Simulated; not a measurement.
F₂H₄SiSn (`[F][SnH]([F])[SiH3]`). The species carries charge 0 and has multiplicity 1. Sn takes the def2 core potential.

Z-matrix (Å, degrees):
```
Sn
F 1 1.919
Si 1 2.563 2 107.1
F 1 1.919 2 102.5 3 112.7
H 1 1.703 2 105.1 3 -137.7
H 3 1.483 1 108.2 2 175.1
H 3 1.483 1 108.1 2 -65.2
H 3 1.481 1 107.6 2 54.9
```

(1) List the harmonic frequencies (cm⁻¹, unscaled) at PBE0-D4/def2-TZVP. (Best estimate.)

(2) Is this a minimum?

(3) Give the ideal-gas thermochemistry at 298.15 K and 1 bar (rigid rotor, harmonic oscillator; point group Cs, symmetry number 1).

(4) And at 400, 500, 600, 800 and 1000 K?

(5) Rotational constants (cm⁻¹)?

## Answers

(1) The calculation gave: 59, 92, 118, 177, 309, 471, 482, 570, 578, 621, 625, 843, 930, 933, 1956, 2236, 2256, 2266.

(2) Yes, all 18 modes are real.

(3) Zero-point energy 92.9 kJ/mol; H(298) − E = 114.8 kJ/mol; entropy 367.3 J/(mol·K), of which translation 174.2, rotation 115.1, vibration 77.9; G(298) − E = 5.3 kJ/mol. Modes under 100 cm⁻¹ are hindered rotations or soft bends, so the harmonic entropy is rough.

(4) 
```tsv
T (K)	H − E (kJ/mol)	S (J/mol/K)	G − E (kJ/mol)
400	126.4	400.9	-33.9
500	139.1	429.1	-75.4
600	152.7	453.8	-119.6
800	181.8	495.6	-214.7
1000	212.9	530.3	-317.4
```

(5) 0.1391, 0.06833, 0.05587.

Wall-clock times of runs on this molecule (8 atoms): PBE0-D4/def2-TZVP relaxation, 14 s; PBE0-D4/def2-TZVP vibrational analysis, 83 s. They ran on 4 threads of Intel Xeon Platinum 8175M. The hosts were shared with other jobs. The program was a development build.
